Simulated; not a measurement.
Hs3+, 105 electrons, occupied as [Hg] 5f14 6p5 6d4 7s2 (not the ground configuration).

All-electron calculation, Dirac Kohn-Sham, PBE, spin-unpolarised, spherical densities, point nucleus; open shells are shared between the two j in proportion to 2j + 1. Program: a radial shooting solver on a logarithmic mesh with Libxc functionals.

Energy parts (eV):
part                       energy
total                 -1169026.31
kinetic                1632941.00
electron-nucleus      -3201853.59
Hartree                 417663.86
exchange-correlation    -17777.59

Orbitals (lengths in bohr, moments of r in powers of bohr; r(max) is where P^2 peaks):
orbital     occ.  eigenvalue (eV)    r(max)       <r^4>
1s1/2          2        -174535.0  0.005743   7.715e-08
2s1/2          2        -34869.32   0.03694   9.520e-06
2p1/2          2        -33740.13   0.02477   5.138e-06
2p3/2          4        -24872.96   0.03612  0.00001386
3s1/2          2        -9261.708    0.1060   0.0003421
3p1/2          2        -8759.864   0.09702   0.0002817
3p3/2          4        -6632.718    0.1191   0.0005764
3d3/2          4        -5913.026   0.09032   0.0003497
3d5/2          6        -5534.921   0.09581   0.0004210
4s1/2          2        -2610.691    0.2348    0.006498
4p1/2          2        -2376.817    0.2298    0.006378
4p3/2          4        -1779.864    0.2706     0.01186
4d3/2          4        -1433.867    0.2567     0.01141
4d5/2          6        -1334.302    0.2674     0.01330
4f5/2          6        -879.1715    0.2199     0.01129
4f7/2          8        -850.3491    0.2244     0.01213
5s1/2          2        -674.9098    0.4707     0.09787
5p1/2          2        -574.6306    0.4776      0.1097
5p3/2          4        -409.2601    0.5558      0.2049
5d3/2          4        -268.2905    0.5786      0.2845
5d5/2          6        -244.5383    0.6014      0.3362
6s1/2          2        -141.2456    0.9509       1.877
6p1/2    1.66667        -107.5364     1.009       2.633
5f5/2          6         -81.8094    0.6640      0.9139
5f7/2          8         -77.2761    0.6776       1.015
6p3/2    3.33333         -75.6586     1.205       5.640
6d3/2        1.6         -38.2441     1.465       16.95
6d5/2        2.4         -35.5291     1.541       20.84
7s1/2          2         -35.1135     2.129       50.59
7p1/2          0         -26.8731     2.406       87.69
7p3/2          0         -21.8304     2.880       168.5
7d3/2          0         -13.3029     3.944       568.2
6f5/2          0         -11.4331     3.170       401.2
6f7/2          0         -11.3251     3.228       420.5

The highest occupied level is 7s1/2 at -35.114 eV. Summed over all electrons, <r^2> = 57.91 bohr^2, which gives a Langevin (diamagnetic) susceptibility term of -45.9 x 10^-6 cm^3/mol.

Timing: the run behind this took 0.31 s of wall time on one thread (processor not recorded).
